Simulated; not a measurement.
CH₃AuOSi⁻, that is Au(CO)(SiH3) with one electron more. Total charge -1; doublet. Geometry PBE-D4/def2-SVP, that of the neutral singlet; atoms count from 1.

```xyz
7

Au    0.624   -0.531    0.342
C     2.052   -1.924    0.669
O     2.832   -2.764    0.645
Si   -1.078    1.031   -0.300
H    -0.589    2.457   -0.228
H    -2.295    0.935    0.589
H    -1.546    0.796   -1.716
```

In the def2 sets Au takes a core potential; there is no spin–orbit coupling. The highest occupied level of the charge -1 doublet lies above zero (up to 1.20 eV). By energy differences its removal costs 0.62 eV (vertical, to the charge 0 singlet, at PBE0-D4/def2-TZVPD); a positive level beside a positive removal energy at the same level points to self-interaction error.

Estimate the Mulliken populations from the PBE0/def2-TZVPD orbitals of the program.


| atom | charge (e) | spin (α − β) | d electrons |
| --- | --- | --- | --- |
| Au1 | -0.49 | 0.30 | 9.47 |
| C2 | 0.10 | 0.53 | – |
| O3 | -0.36 | 0.18 | – |
| Si4 | -0.05 | -0.03 | – |
| H5 | -0.06 | 0.01 | – |
| H6 | -0.06 | 0.00 | – |
| H7 | -0.07 | 0.02 | – |
Mulliken values and Mayer orders depend strongly on the basis. With diffuse functions, as here, like atoms can get unlike values, and bond orders can come out too low or too high.

Where does the spin sit?

Summed by element: Au 0.30, C 0.53, O 0.18, Si -0.03, H 0.03, of 1 unpaired in all. Largest on single atoms: C2 0.53, Au1 0.30, O3 0.18.

And the Mayer bond orders between bonded heavy atoms (over 0.3)?

Au1–C2 1.01 (2.02 Å); Au1–Si4 0.84 (2.40 Å); C2–O3 2.18 (1.15 Å).
